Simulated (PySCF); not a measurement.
An unknown gives this computed stick spectrum. Theory: PySCF, TDDFT PBE0/def2-SVPD, vertical, gas phase, core orbitals frozen in the response. Geometries: GFN2-xTB, one conformer each.

```
state  λ (nm)       f
   S1   211.4   0.017
   S2   186.4   0.040
   S3   178.8   0.017
   S4   176.5  0.0067
   S5   175.6   0.035
   S6   166.3   0.010
```

Orbital energies (eV): HOMO-3 -9.27, HOMO-2 -8.60, HOMO-1 -8.16, HOMO -7.06, LUMO 0.16, LUMO+1 0.71, LUMO+2 1.06.

**Question.** Which candidate is it?
A. `FCc1ncsn1`
B. `N[Si@@H]1CC[C@@H]1F`
C. `N#C[C@@H](F)C(N)=S`
D. `C=N[SiH]1CCC1`
E. `C#CC[C@@H](C)[SiH3]`

**Answer.** B. Its S1 lies at 5.86 eV; the nearest of the others has S1 at 5.12 eV. S1 is HOMO→LUMO (97%). Löwdin shares by element: HOMO nitrogen 26%, carbon 24% or more, silicon 15%, fluorine 12% (atoms not listed hold the other 24%); LUMO silicon 27%, nitrogen 11%, carbon 11% or more, hydrogen 10% or more (atoms not listed hold the other 41%). At the same level the other candidates give, for their lowest levels:
- `FCc1ncsn1`: 242 nm (f 0.001); 210 nm (f 0.084); 209 nm (f 0.012); 196 nm (f 0.000); 185 nm (f 0.017); T1 4.04 eV; HOMO -8.38, LUMO -1.73 eV
- `C=N[SiH]1CCC1`: 313 nm (f 0.000); 218 nm (f 0.004); 217 nm (f 0.168); 192 nm (f 0.041); 186 nm (f 0.003); T1 3.34 eV; HOMO -7.04, LUMO -1.04 eV
- `N#C[C@@H](F)C(N)=S`: 375 nm (f 0.000); 251 nm (f 0.087); 228 nm (f 0.123); 211 nm (f 0.013); 201 nm (f 0.065); T1 2.95 eV; HOMO -7.06, LUMO -2.07 eV
- `C#CC[C@@H](C)[SiH3]`: 186 nm (f 0.001); 180 nm (f 0.025); 178 nm (f 0.002); 170 nm (f 0.020); 169 nm (f 0.012); T1 5.43 eV; HOMO -7.75, LUMO 0.33 eV

Shape of the structure used: `[NH2:1][Si@@H:2]1[CH2:3][CH2:4][C@@H:5]1[F:6]`: H–N1–Si2–C3 40°, H–N1–Si2–C3 178°.
Triplets come from the Tamm–Dancoff approximation.

Cost: 5 timed runs behind this (TDDFT PBE0/def2-SVPD; inputs of 10 to 16 atoms) took 13 to 66 s of wall time each (median 49 s), on one thread of various Arm Neoverse and Intel Xeon processors (where recorded). Some hosts were shared, so the times are rough.
